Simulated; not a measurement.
Values are calculated unless marked as measured or tabulated.
Q: The radon ion Rn3+, 83 electrons, occupied as [Hg] 6p3. Code: a radial shooting solver on a logarithmic mesh with Libxc functionals. Model: scalar-relativistic Kohn-Sham, PBE, spin-polarised, spherical densities, point nucleus; open shells are filled with parallel spins first (spin-orbit coupling, left out, can overturn this in heavy ions). Some entries of the table are withheld. Estimate them.

orbital,occ.,eigenvalue (eV),<r^2> (bohr^2)
1s up,1,-98684.61,0.0003147
1s down,1,-98684.53,0.0003147
2s up,1,-17995.58,0.004747
2s down,1,-17995.55,0.004747
2p up,3,-15256.96,0.004119
2p down,3,-15256.90,0.004119
3s up,1,-4437.192,0.03045
3s down,1,-4437.142,0.03045
3p up,3,-3663.175,0.03196
3p down,3,-3663.119,0.03196
3d up,5,-2923.526,0.02652
3d down,5,-2923.474,0.02652
4s up,1,-1081.821,0.1434
4s down,1,-1081.738,0.1434
4p up,3,-828.5129,0.1654
4p down,3,-828.4248,0.1654
4d up,5,-550.8062,0.1832
4d down,5,-550.7075,0.1831
4f up,7,-248.1413,0.1962
4f down,7,-248.0320,0.1961
5s up,1,-233.0123,0.6604
5s down,1,-232.7740,0.6603
5p up,3,-159.0920,0.8514
5p down,3,-158.8500,0.8492
5d up,5,(1),1.316
5d down,5,(2),1.294
6s up,1,-51.8848,3.530
6s down,1,-49.6022,3.482
6p up,3,(3),5.175
6p down,0,(4),5.240

A: 
(1) 5d up eigenvalue (eV): -77.4861
(2) 5d down eigenvalue (eV): -76.9760
(3) 6p up eigenvalue (eV): -35.6349
(4) 6p down eigenvalue (eV): -33.0551

The run behind this took 0.25 s of wall time on one thread (processor not recorded).
